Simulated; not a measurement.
`BB(C)F` + `BCO` → `BCB(B)F` + CH₃OH at 700 K and 1 bar (formal exchange of groups at a B–C bond).

Gas-phase electronic energies from the program, PBE0-D4/def2-TZVP geometries. CBS: MP2 limit from def2 TZ/QZ plus the TZ coupled-cluster correction, frozen cores. This one scheme is used for every species. One conformer a species, not always the lowest. Close contacts that the SMILES don't draw, and that count in the energies: O···B 1.68 Å in `BCO`.

| species | CCSD(T)/CBS energy (Eh) | H − E (kJ/mol) | S (J/(mol·K)) |
| --- | --- | --- | --- |
| `BB(C)F` | -190.46407 | 229.2 | 413.3 |
| `BCO` | -140.98918 | 216.8 | 332.5 |
| `BCB(B)F` | -215.84147 | 275.3 | 468.2 |
| CH₃OH | -115.61712 | 170.8 | 288.5 |

H − E and S are ideal-gas, rigid-rotor, harmonic terms from PBE0-D4/def2-TZVP, for one conformer and one mirror image of each species. 1 Eh = 2625.50 kJ/mol, R = 8.31446 J/(mol·K).

Problem. By hand: ΔE, ΔH, ΔS and ΔG.

Solution. ΔE = (-215.84147) + (-115.61712) − (-190.46407) − (-140.98918) = -0.00534 Eh = -14.0 kJ/mol. Δ(H − E) = 275.3 + 170.8 − 229.2 − 216.8 = 0.1, so ΔH = -13.9 kJ/mol. ΔS = 468.2 + 288.5 − 413.3 − 332.5 = 10.9 J/(mol·K). ΔG = -13.9 − 700 × (10.9)/1000 = -21.5 kJ/mol.

Problem. By hand: the equilibrium constant, and the temperature at which ΔG would vanish if ΔH and ΔS stayed fixed.

Solution. log₁₀ K = −ΔG/(RT ln 10) = 1.6. ΔH and −TΔS have one sign here, so there is no such temperature.

TΔS isn't small against ΔH here. A doubt of 5 kJ/mol in ΔE shifts log₁₀ K by 0.4 here. Other conformers and mirror images would add mixing entropy, several J/(mol·K) or more a flexible species. Modes under 60 cm⁻¹, often nearly free rotors, make the harmonic entropy too high. These are equilibria of isolated gas molecules and say nothing of rates. Largest T1 diagnostic: 0.013 (customary marks: 0.02 for closed shells, 0.045 for open ones).

ΔS is within the doubt of such terms, so its sign, and with it that verdict, could turn.

Wall-clock times of runs on species here (6 to 11 atoms): PBE0-D4/def2-TZVP relaxation (4 runs), 6 to 91 s each; PBE0-D4/def2-TZVP vibrational analysis (4 runs), 29 s to 3.6 min each. They ran on 2 threads of various AMD EPYC and Arm Neoverse processors (where recorded). Some hosts were shared, and the program was a development build.
